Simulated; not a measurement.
Input file:

```yaml
crystal:
  periodic: [false, false, false]
  atoms:
    - { symbol: Ga, position_ang: [0.098218, -0.542737, -0.448747] }
    - { symbol: H, position_ang: [-0.196477, 0.04746, 2.23958] }
    - { symbol: H, position_ang: [1.452699, 0.218488, -0.549443] }
    - { symbol: C, position_ang: [-1.705985, -0.048962, -0.982212] }
    - { symbol: H, position_ang: [-2.442238, -0.745122, -0.556609] }
    - { symbol: H, position_ang: [-1.942683, 0.978732, -0.661174] }
    - { symbol: H, position_ang: [-1.794771, -0.082387, -2.080526] }
    - { symbol: Cl, position_ang: [0.312708, -2.586961, 0.39369] }
    - { symbol: H, position_ang: [-0.093571, -0.631711, 2.023741] }
basis:
  gaussian: { orbitals: def2-SVP }
hamiltonian:
  xc: r2scan
  dispersion: d4
relax:
  f_tol: 0.03
  max_steps: 50
```

Launched with:

```bash
$ dft run input.yaml --threads 2 --pin off --max-ram 3072MiB --backend cpu --events-out ev --progress --plain --runs-dir out
```

Hardware: 2 threads of Arm Neoverse V1, on a shared host.

Q: Roughly how long does this run take, and how much memory?

A: 49 s, with a peak of 0.15 GiB, for 12 ionic steps.
